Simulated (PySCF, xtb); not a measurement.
C2H7NOSi2, SMILES N1C[SiH2]C=1[SiH2]O.

xtb with GFN2-xTB at its own geometry gives an orbital gap of 2.53 eV and a dipole moment of 2.60 D.

Geometry optimised at B3LYP-D3(BJ)/def2-SVP. This is a generated structure with no PubChem entry under its InChIKey; it may be hypothetical. Other conformers were not sampled.

What does CAM-B3LYP/def2-TZVP (PySCF) give? (An estimate is asked for; the answer gives what the named calculation found.)

gap 8.34 eV (levels -8.49 and -0.15 eV), dipole 3.23 D.
